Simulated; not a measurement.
Results of a calculation; reference values are marked as such.
Excited configurations of Th I: one electron is placed in a higher orbital outside [Rn] 6d1 7s2. The ground configuration is [Rn] 6d2 7s2. Code: a radial shooting solver on a logarithmic mesh with Libxc functionals. Model: Dirac Kohn-Sham, PBE, spin-unpolarised, spherical densities, finite nucleus; open shells are shared between the two j in proportion to 2j + 1; Fermi nuclear charge, rms radius 5.7848 fm. Excitation = E - E(ground); binding = E(ion) - E, where the ion is the core of charge +1; n* = 1/sqrt(2 binding) in atomic units, and the quantum defect is n - n*. Eigenvalue and <r> are those of j = l + 1/2.

outer orbital  excitation (eV)  binding (eV)     n*  quantum defect  <r> (bohr)
5f                       0.339         5.856  1.524           3.476       1.856
6f                       5.253         0.942  3.801           2.199       16.38
7p                       2.189         4.006  1.843           5.157       5.669
7d                       4.658         1.537  2.975           4.025       11.24
7f                       5.522         0.673  4.497           2.503       27.27

The Delta-SCF ionisation energy is 6.195 eV (NIST Atomic Spectra Database: 6.307 eV, measured). Self-interaction in the functional shifts the binding energies and quantum defects, so they are the method's values and not measured ones. Spin polarisation and multiplet splitting are left out, so open shells lie too high by an amount that depends on their filling. Sharing an open shell by 2j + 1 raises it above the true ground level by a part of the spin-orbit splitting, which enters the differences from NIST.

Beside tabulated values, note that spin-unpolarised runs miss the spin-polarisation part of the exchange energy of open shells.

Cost: 7 timed runs behind this took 0.21 to 0.38 s of wall time each (median 0.23 s), on one thread (processor not recorded).
